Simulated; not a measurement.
Program: an electronic-structure code.

Input:

```yaml
crystal:
  periodic: [false, false, false]
  atoms:
    - { symbol: Ge, position_ang: [0.297054, 0.0, 0.074235] }
    - { symbol: Cl, position_ang: [0.693364, 0.0, 2.205034] }
    - { symbol: H, position_ang: [1.650611, 0.0, -0.64184] }
    - { symbol: H, position_ang: [-0.504965, 1.26567, -0.241765] }
    - { symbol: H, position_ang: [-0.504965, -1.26567, -0.241765] }
basis:
  gaussian: { orbitals: def2-SVP }
hamiltonian:
  xc: r2scan
  dispersion: d4
neb:
  order_check: false
  images: 6
  f_tol: 0.05
  max_iterations: 8
  climbing: false
  final_atoms:
    - { symbol: H, position_ang: [-1.02914801, -1.137637, -0.05779339] }
    - { symbol: H, position_ang: [-1.02914801, 1.137637, -0.05779339] }
    - { symbol: H, position_ang: [2.50750363, 0.0, 0.71483848] }
    - { symbol: Cl, position_ang: [1.39355033, 0.0, 1.36830623] }
    - { symbol: Ge, position_ang: [-0.21165894, 0.0, -0.81365893] }
  initial_path: idpp
```

Command:

```bash
$ dft run input.yaml --threads 1 --pin off --max-ram 2048MiB --backend cpu --events-out ev --progress --plain --runs-dir out
```

Question: Does this input run?

Answer: The program refused the input.

```
Error: 4 input errors — fix all and re-run
  1. invalid value for `neb.final_atoms`: atom 0 is H but atom 0 of crystal.atoms is Ge — the final endpoint must list the same atoms in the same order
  2. invalid value for `neb.final_atoms`: atom 1 is H but atom 1 of crystal.atoms is Cl — the final endpoint must list the same atoms in the same order
  3. invalid value for `neb.final_atoms`: atom 3 is Cl but atom 3 of crystal.atoms is H — the final endpoint must list the same atoms in the same order
  4. invalid value for `neb.final_atoms`: atom 4 is Ge but atom 4 of crystal.atoms is H — the final endpoint must list the same atoms in the same order
```

The r2SCAN-D4/def2-SVP path search behind this (5 atoms in its input) lasted 0.02 s of wall time on one thread of Arm Neoverse V2. The host was shared, and the program was a development build.
